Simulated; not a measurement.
A set of 12 reactions (ligand exchange), with CCSD(T)/CBS values in kJ/mol:

```
                                                             reaction      ΔE
                   `F[SiH]([SiH3])Cl` + PH₃ → `F[SiH]([SiH3])P` + HCl    81.2
   `[SiH3][NH][AlH][SiH2]Cl` + H₂S → `S[SiH2]Cl` + `[AlH2][NH][SiH3]`   -56.6
                            `C=C(F)B[SiH3]` + H₂S → `C=C(F)BS` + SiH₄  -111.5
              `Cl[BH][SbH2]` + `N[SiH3]` → `[SiH3][NH][SbH2]` + `BCl`    17.6
                 `CO[SiH2][SiH3]` + `OBF` → `FBO[SiH2][SiH3]` + CH₃OH     2.1
                 `[CH3][Zn][TeH]` + `C#CO` → `C#C[O][Zn][CH3]` + H₂Te    43.7
 `[NH2][Ti]([OH])([OH])[OH]` + H–F → `[NH2][Ti]([OH])([OH])[F]` + H₂O   -46.1
                             `BN[SiH2]CO` + HCl → `OC[SiH2]Cl` + `BN`   -59.5
                             `CBN[SiH2]C` + HBr → `C[SiH2]Br` + `CBN`   -56.6
`[NH]=[V]([NH2])([OH])[F]` + NH₃ → `[NH]=[V]([NH2])([NH2])[OH]` + H–F    78.6
          `[AlH2][SiH2]CS[SiH3]` + H–F → `F[SiH2][AlH2]` + `CS[SiH3]`   -78.3
              `O[SiH2][CH2][GeH3]` + `SS` → `S[S][GeH3]` + `C[SiH2]O`   -53.0
```

Isolated molecules relaxed with PBE0-D4/def2-TZVP; ΔE leaves out vibrations. CCSD(T)/CBS is the MP2 limit (def2-TZVPP, def2-QZVPP) plus CCSD(T) − MP2 in def2-TZVPP, frozen cores. This one scheme is used for every species. Functionals use def2-TZVPP. B3LYP here is the variant with VWN-RPA as its local correlation; programs differ in this. Elements past krypton have def2 core potentials. For Br, Ge, Sb, Te, Ti, V outer-core shells are correlated without core-valence functions, which leaves a few kJ/mol of doubt a bond. Scalar relativity is left out up to krypton. Each species was taken in one conformer, which may not be the lowest. Close contacts that the SMILES don't draw, and that count in the energies: S···Al 2.52 Å in `[AlH2][SiH2]CS[SiH3]`.

(1) Give the mean, mean absolute and largest difference (level minus CCSD(T)/CBS, kJ/mol) for: r2SCAN-D4, PBE0-D4, B3LYP-D4, ωB97M-V, PBE0, B3LYP, MP2/def2-TZVPP, CCSD(T)/def2-TZVPP, HF/def2-QZVPP, MP2/def2-QZVPP, SCS-MP2/def2-QZVPP, HF/CBS(def2), MP2/CBS(def2), CCSD/CBS(def2). (Best estimate.)

The largest T1 diagnostic in the set is 0.030, for `[NH]=[V]([NH2])([NH2])[OH]` (customary mark 0.02).

CCSD(T)/CBS is a level of theory with its own doubt, and the functionals carry their triple-zeta basis error, so these figures describe this set and don't rank the functionals.

## Answers

(1) The calculation gave: 
```csv
level,mean,mean absolute,largest
r2SCAN-D4,-1.1,5.9,22.1
PBE0-D4,1.2,5.9,11.7
B3LYP-D4,-1.5,5.2,15.6
ωB97M-V,-0.6,4.1,15.5
PBE0,-0.4,6.1,15.1
B3LYP,-4.0,9.0,-35.7
MP2/def2-TZVPP,-1.2,3.7,-10.3
CCSD(T)/def2-TZVPP,0.4,3.0,-11.1
HF/def2-QZVPP,-6.5,13.9,-64.7
MP2/def2-QZVPP,-1.6,3.7,-10.0
SCS-MP2/def2-QZVPP,-2.6,4.3,-11.2
HF/CBS(def2),-6.6,14.0,-65.1
MP2/CBS(def2),-1.6,4.8,-10.8
CCSD/CBS(def2),-0.5,2.1,-10.4
```

Wall times of runs on species here (2 to 15 atoms): PBE0-D4/def2-TZVPP single point (44 runs), 0.15 to 11 s each on 2 to 4 threads; r2SCAN-D4/def2-TZVPP single point (44 runs), 0.45 to 25 s each on 2 to 4 threads; wB97M-V/def2-TZVPP single point (44 runs), 0.55 to 36 s each on 2 to 4 threads; CCSD(T)/def2-QZVPP single point (17 runs), 0.75 to 87 s each on 2 to 4 threads, plus one NVIDIA H100 GPU for one of the runs; MP2/def2-QZVPP single point (25 runs), 6.5 s to 2.3 min each on 2 to 4 threads; PBE0-D4/def2-TZVP vibrational analysis (41 runs), 0.8 s to 6.2 min each on 2 to 4 threads, plus one NVIDIA H100 GPU for one of the runs. They ran on various AMD EPYC, Arm Neoverse and Intel Xeon processors (where recorded). Some hosts and some GPUs were shared, and the program was a development build.
